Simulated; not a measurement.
A made-up structure of C2H4BN, singlet:

```xyz
8
angstrom
C -0.1619 0.9520 -0.3049
N 0.3381 -0.2485 0.2997
B 1.3251 -1.0046 1.1804
C 0.0601 -1.4851 0.3324
H -1.0396 0.7510 -0.9214
H -0.4167 -2.1337 1.0220
H 0.6356 1.3894 -0.9081
H -0.7495 -2.0130 -0.1677
```

It is relaxed with PBE-D4/def2-SVP and then PBE0-D4/def2-TZVP. Atoms count as bonded within 1.22 times the sum of their covalent radii (H–H: 0.88 Å). The end point is not checked to be a true minimum.

(1) Does its bonding change? (Judge from chemistry; the calculation decides.)

Answers

(1) Computed: Yes. Formed: none; broken: N2–C4.

Where it ends: The first stage lowers the energy by 5.97 eV in 31 steps. It ends as C₂H₄BN ([CH2][B][N][CH2]):
```
8
angstrom
C 0.0068 1.4189 -0.4676
N 0.0015 0.2142 -0.1278
B -0.0038 -1.0496 0.2287
C -0.0091 -2.3970 0.6091
H -0.5950 2.1599 0.0633
H -0.6042 -2.7614 1.4385
H 0.6132 1.7684 -1.3061
H 0.5818 -3.1457 0.0943
```

Labels in which every atom is bracketed show which atoms are joined, not bond orders.

For scale, one of the runs: PBE0-D4/def2-TZVP relaxation, 148 basis functions, launched by `dft run in.yaml --threads 2 --pin off --events-out ev --progress --plain --max-ram 4352MiB`. The run took about 40 s on 2 CPU threads of an Intel Xeon (shared host).
